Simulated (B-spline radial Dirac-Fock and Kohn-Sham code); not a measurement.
**Binding energies of At³⁴⁺**

System: the At³⁴⁺ ion, 1s2 2s2 2p6 3s2 3p6 3d10 4s2 4p6 4d10 4f5; nuclear rms radius 5.5391 fm (A = 210).

Level of theory: Dirac-Fock ΔSCF + Breit + QED; a radial finite-basis atomic code. Correlation and solid-state effects are left out. Energies are counted from the vacuum level.

All terms are in eV, carry their sign (relaxation lowers the binding energy) and add up to the binding energy; ⟨r⟩ is the mean radius of the orbital in the initial state.

```
  subshell  −ε (Koopmans)  relaxation    Breit      QED  binding energy  ⟨r⟩ (bohr)
    K (1s)        97647.7      -75.51  -365.49  -193.69         97013.0       0.015
   L1 (2s)        18890.4      -36.80   -44.13   -30.51         18779.0       0.064
L2 (2p1/2)        18184.3      -41.97   -72.63    -1.35         18068.3       0.052
L3 (2p3/2)        15580.8      -37.35   -41.37    -3.64         15498.4       0.061
   M1 (3s)         5624.0      -13.70    -8.89    -7.23          5594.2       0.164
M2 (3p1/2)         5307.4      -14.87   -14.74    -0.53          5277.2       0.155
M3 (3p3/2)         4708.5      -12.92    -7.99    -0.97          4686.6       0.172
M4 (3d3/2)         4201.3      -15.64    -6.66     0.51          4179.5       0.149
M5 (3d5/2)         4076.5      -14.93    -4.49     0.19          4057.3       0.154
   N1 (4s)         2218.7       -2.66    -2.45    -2.06          2211.5       0.349
N2 (4p1/2)         2077.0       -2.78    -3.97    -0.14          2070.1       0.347
N3 (4p3/2)         1907.8       -2.26    -2.06    -0.27          1903.2       0.374
N4 (4d3/2)         1677.6       -2.48    -1.57     0.13          1673.6       0.368
N5 (4d5/2)         1644.0       -2.29    -0.98     0.04          1640.8       0.376
 N6,7 (4f)         1366.3       -2.72    -0.15     0.09          1363.5       0.356
```

For the deepest level, K (1s), the Breit terms make up -0.377 % of the binding energy, QED -0.200 % and orbital relaxation -0.078 %.

Going to the tabulated ground configuration of the next ion removes an electron from N6,7 (4f), computed at 1363.5 eV. NIST lists 1380 ± 70 eV as the ionisation energy of this species (theoretical), +16.53 eV from the computed value, within the stated uncertainty.
